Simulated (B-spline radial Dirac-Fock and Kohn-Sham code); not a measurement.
Characteristic X-ray lines: Bh¹²⁺

System: bohrium as Bh¹²⁺, [Rn] 5f9 (tabulated as the ground configuration, which this calculation does not bear out).

The computed values come from a radial finite-basis atomic code: ΔSCF Dirac-Fock with Breit, self-energy and vacuum polarisation, finite nucleus, configuration average. A line energy is the difference of two single-hole energies; the list is a selection of electric-dipole transitions between resolved j subshells. Correlation and solid-state effects are left out.

```
        line  energy (eV)  wavelength (Å)
 Kβ2' (K-N3)     167088.5        0.074203
Kβ2'' (K-N2)     166525.6        0.074454
  Kβ1 (K-M3)     162302.3        0.076391
  Kβ3 (K-M2)     160306.7        0.077342
  Kα1 (K-L3)     144382.3        0.085872
  Kα2 (K-L2)     136100.7        0.091097
 Lγ4 (L1-O3)      33410.8         0.37109
 Lγ6 (L2-O4)      32516.7         0.38129
 Lγ3 (L1-N3)      32033.7         0.38704
 Lγ2 (L1-N2)      31470.9         0.39396
 Lγ1 (L2-N4)      31343.7         0.39556
 Lγ5 (L2-N1)      30194.9         0.41061
 Lβ3 (L1-M3)      27247.5         0.45503
 Lβ1 (L2-M4)      26936.8         0.46028
 Lβ4 (L1-M2)      25251.9         0.49099
 Lβ5 (L3-O5)      24258.6         0.51109
 Lβ7 (L3-O1)      23826.2         0.52037
  Lη (L2-M1)      23721.9         0.52266
 Lβ2 (L3-N5)      23157.4         0.53540
Lβ15 (L3-N4)      23062.1         0.53761
```
